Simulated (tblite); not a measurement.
Compound: C4H13N3Si.
Atom-mapped SMILES: `[CH2:1]=[CH:2][CH2:3][NH:4][Si@H:5]([NH2:6])[NH:7][CH3:8]` (hydrogens: H9, H10 on C1; H11 on C2; H12, H13 on C3; H14 on N4; H15 on Si5; H16, H17 on N6; H18 on N7; H19, H20, H21 on C8)

Geometry (GFN2-xTB, Å), atoms numbered from 1 in this order:
```xyz
21
C4H13N3Si angstrom
C     -3.8737    0.0517   -0.5875
C     -2.6565   -0.2957   -0.2143
C     -1.7388    0.5575    0.6076
N     -0.4729    0.7987   -0.0444
Si     0.8082   -0.3405    0.0680
N      1.0303   -0.5992    1.7593
N      2.1209    0.4594   -0.7166
C      3.4496   -0.0935   -0.6902
H     -4.4945   -0.5887   -1.1913
H     -4.3076    0.9931   -0.2913
H     -2.2265   -1.2389   -0.5223
H     -1.5180    0.0455    1.5463
H     -2.2211    1.5161    0.8331
H     -0.6026    1.2693   -0.9267
H      0.5536   -1.7026   -0.4417
H      1.7456   -1.2425    2.0539
H      1.0403    0.2151    2.3530
H      1.9380    0.9302   -1.5889
H      3.6281   -0.5174    0.2956
H      4.1907    0.6880   -0.8711
H      3.5982   -0.8888   -1.4309
```

All values are computed: GFN2-xTB (tblite) harmonic vibrations without scaling, gas phase. Errors from tens to a few hundred cm⁻¹ against measured bands are possible. Modes of hydrogen on silicon can be 10 to 20 % off. One conformer, not necessarily the lowest.

Harmonic wavenumbers (cm⁻¹): 39.5, 51.4, 67.4, 81.6, 130.5, 150.4, 168.5, 176.6, 246.3, 293.3, 328.7, 335.6, 446.8, 506.7, 537.9, 561.5, 642.6, 687.1, 724.7, 755.2, 807.3, 856.8, 893.2, 910.7, 934.2, 966.0, 1024.0, 1062.4, 1113.1, 1116.7, 1152.3, 1168.6, 1188.7, 1265.4, 1313.2, 1364.8, 1375.8, 1415.3, 1424.4, 1463.4, 1497.6, 1508.4, 1522.5, 1714.2, 2126.9, 2886.8, 2909.0, 2965.6, 2972.6, 3025.5, 3068.5, 3094.0, 3119.0, 3452.4, 3457.7, 3475.2, 3516.7.

A = 4058, B = 742.4, C = 683.4 MHz; mass 131.088 u (most abundant isotopes); point group C1, symmetry number 1.

Problem. What is the zero-point energy?

Solution. Half the sum of the wavenumbers: 38031 cm⁻¹ = 454.95 kJ/mol.

Problem. Entropy at 298.15 K, 1 bar (ideal gas, RRHO, classical rotation)?

Solution. Translation 169.67, rotation 123.16, vibration 165.27: S = 458.1 J/(mol K).

Problem. And Cp and H(298.15 K) − H(0)?

Solution. Cp = 185.41 J/(mol K), of which vibrations give 152.15 (their classical limit is 57 R = 473.9); H(298.15 K) − H(0) = 34.51 kJ/mol without the zero-point energy, 24.60 from vibrations.

Problem. How do the functions run with temperature in this model?

Solution. 
```json
{"T (K)": "100", "S (J/(mol K))": "312.5", "Cp (J/(mol K))": "96.7", "H − H(0) (kJ/mol)": "6.55", "G − H(0) (kJ/mol)": "-24.70", "ln q(vib)": "2.86"}
{"T (K)": "200", "S (J/(mol K))": "393.5", "Cp (J/(mol K))": "141.3", "H − H(0) (kJ/mol)": "18.49", "G − H(0) (kJ/mol)": "-60.21", "ln q(vib)": "6.59"}
{"T (K)": "300", "S (J/(mol K))": "459.2", "Cp (J/(mol K))": "186.2", "H − H(0) (kJ/mol)": "34.86", "G − H(0) (kJ/mol)": "-102.92", "ln q(vib)": "10.02"}
{"T (K)": "500", "S (J/(mol K))": "573.9", "Cp (J/(mol K))": "265.5", "H − H(0) (kJ/mol)": "80.43", "G − H(0) (kJ/mol)": "-206.53", "ln q(vib)": "16.39"}
{"T (K)": "800", "S (J/(mol K))": "716.9", "Cp (J/(mol K))": "342.4", "H − H(0) (kJ/mol)": "172.61", "G − H(0) (kJ/mol)": "-400.93", "ln q(vib)": "25.11"}
{"T (K)": "1000", "S (J/(mol K))": "797.2", "Cp (J/(mol K))": "376.6", "H − H(0) (kJ/mol)": "244.67", "G − H(0) (kJ/mol)": "-552.51", "ln q(vib)": "30.39"}
```

q(vib) and H(0) count from the zero-point level.

Problem. What must be added to the electronic energy to get the Gibbs energy at 298.15 K and 1 bar?

Solution. ZPE + [H(298.15 K) − H(0)] − T·S = 454.95 + 34.51 − 136.58 = 352.88 kJ/mol.

Hindered rotation and anharmonicity are outside this model. Other conformers, if any are populated, would add a mixing term that is left out. The structure is chiral; the term R ln 2 for an equal mix with its mirror image is left out.

Cost: the GFN2-xTB harmonic vibrations run behind this (21 atoms in its input) needed 0.89 s of wall time on one thread of Arm Neoverse V1. The host was shared with other jobs, which can slow a run.
